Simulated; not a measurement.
Total energies of Ta(NSiMe3)Cl3 (C3H9Cl3NSiTa) from the program at PBE0-D4/def2-TZVP, gas phase (1 Eh = 27.2114 eV = 2625.5 kJ/mol). The reference geometry is relaxed at PBE0-D4/def2-SVP.

| state | geometry | energy (Eh) |
| --- | --- | --- |
| charge 0 singlet | reference | -1901.27458 |
| charge 1 doublet | reference | -1900.92414 |
| charge -1 doublet | reference | -1901.30114 |
| charge 0 triplet | relaxed at PBE0-D4/def2-SVP | -1901.15731 |

In the def2 sets Ta takes a core potential; there is no spin–orbit coupling.

Q: Work out the vertical ionisation energy to the doublet.

A: E(charge 1 doublet) − E(charge 0 singlet) = -1900.92414 − (-1901.27458) = 0.35044 Eh = 9.54 eV. For comparison, −ε of the highest occupied level is 8.07 eV at this level, 1.47 eV less.

Q: Work out the vertical electron affinity, to the doublet.

A: E(charge 0 singlet) − E(charge -1 doublet) = -1901.27458 − (-1901.30114) = 0.02656 Eh = 0.72 eV. The basis lacks diffuse functions, which makes affinities too small.

Q: Give the fundamental gap IE − EA, the Mulliken electronegativity (IE + EA)/2 and the hardness (IE − EA)/2.

A: From the values in Eh: IE − EA = 0.35044 − 0.02656 = 0.32388 Eh = 8.81 eV; (IE + EA)/2 = 5.13 eV; (IE − EA)/2 = 4.41 eV. The HOMO–LUMO gap of the same run is 5.86 eV, 2.95 eV smaller than the fundamental gap.

Q: Which of the charge 0 states is lowest, and how far above it are the others?

A: The singlet. triplet: -1901.15731 − (-1901.27458) = 0.11727 Eh = 307.9 kJ/mol.

At PBE0-D4/def2-TZVP the highest occupied level of the charge -1 doublet lies above zero (up to 0.88 eV). By energy differences its removal costs 0.72 eV (vertical, to the charge 0 singlet, at PBE0-D4/def2-TZVP); self-interaction error and the lack of diffuse functions both raise the level.

Run times: 4 timed runs behind this (PBE0-D4/def2-TZVP single point; inputs of 18 atoms) needed 12 s to 2.3 min of wall time each, on 4 threads of Intel Xeon 6975P-C. Launch command: `dft run in.yaml --threads 4 --pin off --events-out ev --progress --plain --max-ram 6963MiB`. The hosts were shared, and the program was a development build.
